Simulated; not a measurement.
Sg II, configuration [Rn] 5f14 6d2 7s2 7p1 (not the ground configuration).

Calculated with a radial shooting solver on a logarithmic mesh with Libxc functionals: non-relativistic Kohn-Sham, r2SCAN, spin-polarised, spherical densities, point nucleus; open shells are filled with parallel spins first (spin-orbit coupling, left out, can overturn this in heavy ions); meta-GGA in the generalised Kohn-Sham scheme; relativity is left out, which matters for an element this heavy.

Energy parts (hartree):
part                       energy
total                 -35929.5936
kinetic                35923.3853
electron-nucleus      -85180.8936
Hartree                13877.6772
exchange-correlation    -549.7625

Orbitals (lengths in bohr, moments of r in powers of bohr):
\begin{tabular}{lrrrr}
orbital & occ. & eigenvalue (hartree) & <r> & <r^4> \\ \hline
1s up & 1 & -4959.172 & 0.01425 & 1.853e-07 \\
1s down & 1 & -4959.172 & 0.01425 & 1.853e-07 \\
2s up & 1 & -887.0029 & 0.05933 & 0.00002832 \\
2s down & 1 & -886.9988 & 0.05933 & 0.00002832 \\
2p up & 3 & -861.9911 & 0.04996 & 0.00001742 \\
2p down & 3 & -861.9880 & 0.04996 & 0.00001742 \\
3s up & 1 & -235.0652 & 0.1461 & 0.0008712 \\
3s down & 1 & -235.0645 & 0.1461 & 0.0008711 \\
3p up & 3 & -222.4691 & 0.1381 & 0.0007453 \\
3p down & 3 & -222.4685 & 0.1381 & 0.0007453 \\
3d up & 5 & -198.9510 & 0.1190 & 0.0004621 \\
3d down & 5 & -198.9490 & 0.1190 & 0.0004621 \\
4s up & 1 & -64.54382 & 0.3036 & 0.01509 \\
4s down & 1 & -64.54275 & 0.3036 & 0.01509 \\
4p up & 3 & -58.41194 & 0.3011 & 0.01509 \\
4p down & 3 & -58.41042 & 0.3011 & 0.01508 \\
4d up & 5 & -46.92052 & 0.2932 & 0.01460 \\
4d down & 5 & -46.91807 & 0.2932 & 0.01460 \\
4f up & 7 & -30.82638 & 0.2727 & 0.01237 \\
4f down & 7 & -30.82391 & 0.2727 & 0.01237 \\
5s up & 1 & -15.27758 & 0.6049 & 0.2311 \\
5s down & 1 & -15.27276 & 0.6050 & 0.2311 \\
5p up & 3 & -12.66956 & 0.6225 & 0.2658 \\
5p down & 3 & -12.66500 & 0.6226 & 0.2658 \\
5d up & 5 & -7.98124 & 0.6673 & 0.3754 \\
5d down & 5 & -7.97652 & 0.6672 & 0.3746 \\
6s up & 1 & -2.65986 & 1.327 & 5.459 \\
6s down & 1 & -2.61253 & 1.318 & 5.310 \\
5f up & 7 & -2.19814 & 0.8148 & 1.073 \\
5f down & 7 & -2.18774 & 0.8117 & 1.044 \\
6p up & 3 & -1.87464 & 1.457 & 8.264 \\
6p down & 3 & -1.81785 & 1.446 & 8.033 \\
6d up & 2 & -0.69719 & 1.945 & 31.35 \\
6d down & 0 & -0.62593 & 1.950 & 32.74 \\
7s up & 1 & -0.48495 & 3.281 & 206.7 \\
7s down & 1 & -0.43642 & 3.342 & 222.4 \\
7p up & 1 & -0.32117 & 3.817 & 383.7 \\
7p down & 0 & -0.27983 & 3.857 & 393.8 \\
\end{tabular}

The highest occupied level is 7p up at -8.739 eV. The configuration is held as typed, so some empty levels lie below it. The spin density at the nucleus is -0.873 e/bohr^3 (1s -0.021, 2s -0.123, 3s -0.133, 4s 0.121, 5s 0.572, 6s -3.303, 7s 2.014). The density falls to 0.001 e/bohr^3 at r = 5.09 bohr. The electron density at the nucleus is 8.637e+05 e/bohr^3. Spin moment in Bohr magnetons: 3. Virial ratio -V/T = 2.00017. Summed over all electrons, <r^2> = 90.09 bohr^2, which gives a Langevin (diamagnetic) susceptibility term of -71.4 x 10^-6 cm^3/mol.

Cost: the calculation behind this needed 0.31 s of wall time on one thread (processor not recorded).
